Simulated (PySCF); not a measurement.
Run record for `CC[AsH][SiH2]N`: OLYP/pcseg-1, fitting basis def2-universal-jkfit, TDA, 3 singlets.

Method: TDA OLYP/pcseg-1, vertical, gas phase, core orbitals frozen in the response (PySCF 2.14.0, density-fitted response routines). Geometry: GFN2-xTB. A driver script takes a list of jobs; this job's settings line and coordinates (Å) are shown.

Command:
```bash
OMP_NUM_THREADS=1 python probes_run.py task.json out
```

Input:
```
{"job": {"kind": "uv", "xc": "OLYP", "basis": "pcseg-1", "nstates": 3, "ntriplets": 5, "tda": true, "scf": {"aux": "def2-universal-jkfit"}}, "charge": 0, "multiplicity": 1}
C     -2.001184    -0.639294     0.075281
C     -1.640870     0.797919    -0.272228
As     0.014698     1.020181    -1.349023
Si     1.444828    -0.203595     0.020562
N      3.025957     0.182948    -0.556430
H     -2.951898    -0.683931     0.607445
H     -1.236841    -1.090914     0.705686
H     -2.092008    -1.239294    -0.830390
H     -1.516455     1.382965     0.645301
H     -2.469003     1.256399    -0.823986
H     -0.267189    -0.155350    -2.248636
H      1.225186     0.137149     1.449328
H      1.408568    -1.671925    -0.048146
H      3.227966     1.138544    -0.806033
H      3.823833    -0.223812    -0.096299
```

What does the run print?

```
final grid: 112128 points
cycle   1  E = -2662.5582930167  dE = -6.191e-01  |g| = 5.783e-01  |ddm| = 3.752e+00
cycle   2  E = -2662.3760506022  dE =  1.822e-01  |g| = 1.025e+00  |ddm| = 1.983e+00
cycle   3  E = -2662.6424674796  dE = -2.664e-01  |g| = 9.215e-02  |ddm| = 1.416e+00
cycle   4  E = -2662.6447381201  dE = -2.271e-03  |g| = 3.928e-02  |ddm| = 1.822e-01
cycle   5  E = -2662.6450988525  dE = -3.607e-04  |g| = 1.094e-02  |ddm| = 4.860e-02
cycle   6  E = -2662.6451271201  dE = -2.827e-05  |g| = 5.060e-03  |ddm| = 1.824e-02
cycle   7  E = -2662.6451345065  dE = -7.386e-06  |g| = 8.657e-04  |ddm| = 6.946e-03
cycle   8  E = -2662.6451346805  dE = -1.740e-07  |g| = 2.430e-04  |ddm| = 1.037e-03
cycle   9  E = -2662.6451346978  dE = -1.732e-08  |g| = 6.803e-05  |ddm| = 5.547e-04
cycle  10  E = -2662.6451346995  dE = -1.669e-09  |g| = 1.843e-05  |ddm| = 1.505e-04
cycle  11  E = -2662.6451346996  dE = -1.119e-10  |g| = 9.720e-06  |ddm| = 4.394e-05
converged SCF energy = -2662.6451346996

Static polarisability (au): isotropic 83.548, principal 69.338 82.296 99.010

Singlet excitations
state   eV       nm        f      main configurations
  1   5.2057    238.2   0.00711   H->L 0.83, H-1->L 0.16
  2   5.5770    222.3   0.05536   H-1->L 0.77, H->L 0.12
  3   5.6781    218.4   0.01424   H->L+1 0.83, H-1->L+1 0.11

Triplet excitations (Tamm-Dancoff, eV): 4.8093 5.0769 5.2248 5.5452 6.0230
```

H and L stand for HOMO and LUMO; the number after each pair is its weight.

Which computed singlet has the largest oscillator strength, and what do all of them sum to?

State 2 at 5.58 eV (222 nm), f = 0.055; the 3 states sum to 0.077.

Give the mean polarisability as a volume in Å³, and the ratio of the largest to the smallest principal value.

83.548 au × 0.148185 = 12.38 Å³; 99.010/69.338 = 1.43.

In short: SCF converged in 11 cycles with 137 basis and 801 fitting functions; HOMO -5.58 eV, LUMO -0.51 eV; lowest singlet 5.21 eV; lowest triplet 4.81 eV (Tamm–Dancoff); mean polarisability 83.5 au.

 The OLYP/pcseg-1 calculation is non-relativistic and has no spin–orbit coupling, an omission that weighs most on arsenic.

How long does this job take on Arm Neoverse N1, one thread, no GPU, on a shared host? And the peak memory of the process?

About 29 s, with 0.49 GiB resident at the peak, the Python interpreter and its libraries included.

Conformer computed: `[CH3:1][CH2:2][AsH:3][SiH2:4][NH2:5]`: C1–C2–As3–Si4 -53°, C2–As3–Si4–N5 -167°, H–N5–Si4–As3 41°, H–N5–Si4–As3 179°.

One conformer stands for the species.
